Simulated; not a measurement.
All-electron atom: the erbium ion Er+ in [Xe] 4f12 6p1 (not the ground configuration).

Method: scalar-relativistic Kohn-Sham, BP86, spin-polarised, spherical densities, point nucleus; open shells are filled with parallel spins first (spin-orbit coupling, left out, can overturn this in heavy ions); computed with a radial shooting solver on a logarithmic mesh with Libxc functionals.

Energy parts (eV):
| part | energy |
|---|---|
| total | -356136.84 |
| kinetic | 386164.86 |
| electron-nucleus | -873514.35 |
| Hartree | 138811.16 |
| exchange-correlation | -7598.51 |

Orbitals (lengths in bohr, moments of r in powers of bohr; <r^-3> diverges for s and p1/2):
orbital  occ.  eigenvalue (eV)  <r^-3>
1s up       1        -57393.03       -
1s down     1        -57393.03       -
2s up       1        -9648.136       -
2s down     1        -9648.112       -
2p up       3        -8533.775   14330
2p down     3        -8533.756   14330
3s up       1        -2168.362       -
3s down     1        -2167.531       -
3p up       3        -1829.424    3086
3p down     3        -1828.593    3088
3d up       5        -1405.228   409.4
3d down     5        -1404.593   409.7
4s up       1        -434.8419       -
4s down     1        -433.0839       -
4p up       3        -323.3894   696.3
4p down     3        -321.6586   695.8
4d up       5        -174.1644   77.53
4d down     5        -172.4644   77.43
4f up       7         -11.9033   10.66
4f down     5         -10.4127   10.49
5s up       1         -60.4710       -
5s down     1         -59.6112       -
5p up       3         -34.8356   86.34
5p down     3         -34.1960   84.89
6p up       1          -6.6242   7.094
6p down     0          -5.9048   6.949

The highest occupied level is 6p up at -6.624 eV. Summed over all electrons, <r^2> = 61.11 bohr^2, which gives a Langevin (diamagnetic) susceptibility term of -48.4 x 10^-6 cm^3/mol. The density falls to 0.001 e/bohr^3 at r = 4.67 bohr.

The calculation behind this took 0.35 s (wall time) on one thread (processor not recorded).
